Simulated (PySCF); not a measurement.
PySCF input:

```python
from pyscf import gto, scf, dft

mol = gto.M(
    atom='''
    C    -1.40200846   -0.06372100   -0.07884553
    C    -0.83433440   -1.40913212   -0.05532326
    C     0.49524471   -1.42546253    0.01897867
    C     1.29915314   -0.11273744    0.07200857
    S     0.10258685    1.25806178    0.01344965
    H    -1.94183446    0.17935240   -0.99729568
    H    -2.04109697    0.16848289    0.77654600
    H     1.09880002   -2.33585798    0.04717445
    H     1.89794005   -0.04271835    0.98912731
    H     1.99647189   -0.03192885   -0.77165710
    ''',
    basis='def2-tzvpd',
    charge=-1,
    spin=0,
    verbose=4,
)

mf = dft.RKS(mol, xc='m062x').density_fit(auxbasis='def2-universal-jkfit')
mf.grids.level = 4
mf.conv_tol = 1e-9
mf.max_cycle = 100
mf.max_memory = 1500
mf.kernel()
if not mf.converged:
    mf = mf.newton()
    mf.kernel(mf.make_rdm1())
mf.analyze()
```

Problem. Predict the final energy.

Solution. -553.55133 Eh (M06-2X/def2-TZVPD).
